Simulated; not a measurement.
Reactions of `[F][Ge][O][SiH3]`.

Calculated with an electronic-structure code (gas phase, PBE0-D4/def2-TZVP geometries, no zero-point term in ΔE). CCSD(T)/CBS adds triple-zeta CCSD(T) − MP2 to the extrapolated MP2 energy (def2 sets, frozen cores). This one scheme is used for every species. Functionals use def2-TZVPP. Elements past krypton have def2 core potentials. For As, Cd, Ge outer-core shells are correlated without core-valence functions, which leaves a few kJ/mol of doubt a bond. Scalar relativity is left out up to krypton. One conformer a species, not always the lowest.

| reaction | MP2/CBS(def2) (kcal/mol) | ωB97X-V (kcal/mol) | B2PLYP (kcal/mol) | CCSD(T)/CBS(def2) (kcal/mol) |
| --- | --- | --- | --- | --- |
| `[F][Ge][O][SiH3]` + `O[AsH2]` → `O[AsH][SiH3]` + `[OH][Ge][F]` | 17.9 | 17.4 | 18.2 | 17.5 |
| `[F][Ge][O][SiH3]` + `CSC(C)S` → `CSC([SiH3])S` + `C[O][Ge][F]` | 40.6 | 38.0 | 38.9 | 39.1 |
| `[F][Ge][O][SiH3]` + `[OH][Cd][F]` → `[F][Cd][O][SiH3]` + `[OH][Ge][F]` | -1.6 | -2.5 | -2.2 | -1.7 |
| `[F][Ge][O][SiH3]` + `S[CH2][GeH3]` → `[SiH3]S[CH2][GeH3]` + `[OH][Ge][F]` | 8.9 | 9.7 | 10.6 | 9.6 |
| `[F][Ge][O][SiH3]` + `OC(F)(Cl)Cl` → `[SiH3][O][Ge][Cl]` + `OC(F)(F)Cl` | -6.9 | -9.1 | -8.5 | -8.3 |
| `[F][Ge][O][SiH3]` + `CC(C)[SiH](F)F` → `C[CH](C)[Ge][F]` + `F[SiH](F)O[SiH3]` | 0.0 | 2.3 | 1.3 | -0.3 |
| `[F][Ge][O][SiH3]` + `CC(F)[SiH3]` → `CC(F)[SiH2][SiH3]` + `[OH][Ge][F]` | 24.1 | 21.6 | 23.5 | 22.4 |
| `[F][Ge][O][SiH3]` + `CNCN` → `NCN[SiH3]` + `C[O][Ge][F]` | 19.3 | 18.2 | 18.3 | 18.8 |
| `[F][Ge][O][SiH3]` + `OCCO` → `OCCO[SiH3]` + `[OH][Ge][F]` | 1.6 | 1.6 | 1.7 | 1.9 |
| `[F][Ge][O][SiH3]` + `CCB(O)O` → `CCB(O)O[SiH3]` + `[OH][Ge][F]` | 2.1 | 1.9 | 2.3 | 2.1 |

Largest T1 diagnostic: 0.017, for `[OH][Cd][F]`.

Wall times of runs on species here (4 to 15 atoms): PBE0-D4/def2-TZVPP single point (25 runs), 0.65 to 22 s each on 2 to 4 threads, plus one NVIDIA H100 GPU for 2 of the runs; PBE0-D4/def2-TZVP vibrational analysis (18 runs), 16 s to 4.5 min each on 2 to 4 threads, plus one NVIDIA H100 GPU for one of the runs. They ran on various AMD EPYC, Arm Neoverse and Intel Xeon processors (where recorded). Some hosts and some GPUs were shared, so the times are rough. The program was a development build.
